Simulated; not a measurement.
The francium ion Fr8+, 79 electrons, occupied as [Xe] 4f14 5d10 6s1.

Method: Dirac Kohn-Sham, LB94 model potential, spin-unpolarised, spherical densities, finite nucleus; Fermi nuclear charge, rms radius 5.6951 fm; computed with a radial shooting solver on a logarithmic mesh with Libxc functionals.

Energy parts (eV):
kinetic: 789376.17
electron-nucleus: -1682013.33
Hartree: 243012.74
(The LB94 potential has no energy functional, so no total or exchange-correlation energy is given.)

Orbitals (lengths in bohr, moments of r in powers of bohr; <r^-3> diverges for s and p1/2):
\begin{tabular}{lrrrrr}
orbital & occ. & eigenvalue (eV) & <r^-3> & <r^4> & <1/r> \\ \hline
1s1/2 & 2 & -101527.4 & - & 2.613e-07 & 111.4 \\
2s1/2 & 2 & -18666.69 & - & 0.00003639 & 27.86 \\
2p1/2 & 2 & -17996.95 & - & 0.00002106 & 27.87 \\
2p3/2 & 4 & -15066.50 & 29040 & 0.00003666 & 21.40 \\
3s1/2 & 2 & -4694.942 & - & 0.001300 & 10.18 \\
3p1/2 & 2 & -4384.819 & - & 0.001111 & 10.11 \\
3p3/2 & 4 & -3720.548 & 7025 & 0.001664 & 8.411 \\
3d3/2 & 4 & -3210.454 & 1245 & 0.001070 & 8.318 \\
3d5/2 & 6 & -3071.800 & 986.6 & 0.001205 & 7.957 \\
4s1/2 & 2 & -1219.536 & - & 0.02757 & 4.336 \\
4p1/2 & 2 & -1081.705 & - & 0.02844 & 4.237 \\
4p3/2 & 4 & -914.6977 & 1775 & 0.04136 & 3.647 \\
4d3/2 & 4 & -689.4864 & 292.0 & 0.04515 & 3.467 \\
4d5/2 & 6 & -658.3017 & 225.4 & 0.05024 & 3.340 \\
4f5/2 & 6 & -364.0997 & 53.54 & 0.06072 & 3.056 \\
4f7/2 & 8 & -356.3654 & 50.42 & 0.06409 & 3.008 \\
5s1/2 & 2 & -331.2158 & - & 0.5476 & 1.896 \\
5p1/2 & 2 & -280.0650 & - & 0.6829 & 1.784 \\
5p3/2 & 4 & -243.0077 & 388.7 & 1.014 & 1.560 \\
5d3/2 & 4 & -168.3870 & 50.31 & 1.862 & 1.331 \\
5d5/2 & 6 & -163.1102 & 38.26 & 2.076 & 1.286 \\
6s1/2 & 1 & -127.9403 & - & 9.731 & 0.8585 \\
\end{tabular}

The highest occupied level is 6s1/2 at -127.94 eV. The density falls to 0.001 e/bohr^3 at r = 2.66 bohr. For comparison, the ionisation energy in NIST's Atomic Spectra Database is 120 eV (theoretical). In exact Kohn-Sham theory the highest level is minus the ionisation energy, but local and semilocal functionals leave it too shallow, through self-interaction and a potential that decays too fast; potentials with the right tail come closer. Summed over all electrons, <r^2> = 26.28 bohr^2, which gives a Langevin (diamagnetic) susceptibility term of -20.8 x 10^-6 cm^3/mol.

Beside tabulated values, note that spin-unpolarised runs miss the spin-polarisation part of the exchange energy of open shells.

Cost: the run behind this took 0.25 s on one thread (processor not recorded).
